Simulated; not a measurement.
Reactions of `CN([SiH3])[SiH2]O`.

Calculated with an electronic-structure code (gas phase, PBE0-D4/def2-TZVP geometries, no zero-point term in ΔE). CCSD(T)/CBS is the MP2 limit (def2-TZVPP, def2-QZVPP) plus CCSD(T) − MP2 in def2-TZVPP, frozen cores. This one scheme is used for every species. DFT in def2-TZVPP. For Se outer-core shells are correlated without core-valence functions, which leaves a few kJ/mol of doubt a bond. Scalar relativity is left out up to krypton. Each species was taken in one conformer, which may not be the lowest.

```
                                                                               reaction  CCSD(T)/CBS(def2) (kJ/mol)
                                    `CN([SiH3])[SiH2]O` + H₂ → `CN([SiH3])[SiH3]` + H₂O                          86
                                `CN([SiH3])[SiH2]O` + `CCS` → `CCS[SiH3]` + `CN[SiH2]O`                          -3
`CN([SiH3])[SiH2]O` + `C[SiH2][SiH2][SeH]` → `O[SiH2][SiH2][SeH]` + `C[SiH2]N(C)[SiH3]`                          22
                        `CN([SiH3])[SiH2]O` + `CC(O)=S` → `CC(=S)O[SiH2]O` + `CN[SiH3]`                           ?
                                 `CN([SiH3])[SiH2]O` + HCl → `CN([SiH3])[SiH2]Cl` + H₂O                           ?
                                           `CN([SiH3])[SiH2]O` → `CN[SiH2]O` + `[SiH2]`                           ?
        `CN([SiH3])[SiH2]O` + `N[SiH2][SiH2]Cl` → `[SiH3]N[SiH2][SiH2]Cl` + `CN[SiH2]O`                          -1
              `CN([SiH3])[SiH2]O` + `CB(N)[SiH3]` → `CB(N)[SiH2]O` + `CN([SiH3])[SiH3]`                          32
                      `CN([SiH3])[SiH2]O` + `N[SiH2]N` → `N[SiH2]N[SiH2]O` + `CN[SiH3]`                          -1
                            `CN([SiH3])[SiH2]O` + `COCS` → `O[SiH2]OCS` + `CN(C)[SiH3]`                         -50
```

Problem. Fill in the missing values. (Estimate.)

Solution. The calculation gave: `CN([SiH3])[SiH2]O` + `CC(O)=S` → `CC(=S)O[SiH2]O` + `CN[SiH3]`: -0.8 kJ/mol; `CN([SiH3])[SiH2]O` + HCl → `CN([SiH3])[SiH2]Cl` + H₂O: -9.3 kJ/mol; `CN([SiH3])[SiH2]O` → `CN[SiH2]O` + `[SiH2]`: +288.4 kJ/mol.

Largest T1 diagnostic: 0.017, for `CC(O)=S`.

Wall times of runs on species here (2 to 16 atoms): CCSD(T)/def2-QZVPP single point (7 runs), 0.15 to 29 s each on 2 threads, plus one NVIDIA H100 GPU for 3 of the runs; PBE0-D4/def2-TZVP vibrational analysis (17 runs), 0.15 s to 6.6 min each on 2 to 4 threads, plus one NVIDIA H100 GPU for one of the runs. They ran on various AMD EPYC, Arm Neoverse and Intel Xeon processors (where recorded). Some hosts and some GPUs were shared, so the times are rough. The program was a development build.
